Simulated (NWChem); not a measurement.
System: InH2OF3; SMILES of its parts O.[F][In]([F])[F]

NWChem input:

```
start job
memory heap 200 mb stack 900 mb global 1100 mb
geometry units angstroms noautoz
  In    -0.111070    -0.186435     0.038909
  F     -0.926242     0.475011     1.681414
  F      0.822643    -1.885611    -0.030142
  F     -0.734536     0.649607    -1.637323
  O      1.292742     1.585396    -0.217287
  H      0.831468     1.889733    -1.022437
  H      1.168225     2.275584     0.449350
end
basis spherical
  In library sto-3g
  F library sto-3g
  O library sto-3g
  H library sto-3g
end
dft
  xc xpbe96 cpbe96
  iterations 150
  mulliken
end
task dft energy
```

The geometry was optimised at PBE0/def2-SVP (def2 core potentials past Kr).

Predict the main results of this run. (PBE/STO-3G, non-relativistic.) Quantities: basis functions; energy (Ha); highest occupied level (eV); orbital gap (eV); dipole (D).


```json
{
 "number_of_basis_functions": "49",
 "energy (Ha)": "-6054.45",
 "highest occupied level (eV)": "-0.72",
 "orbital gap (eV)": "4.06",
 "dipole (D)": "3.48"
}
```
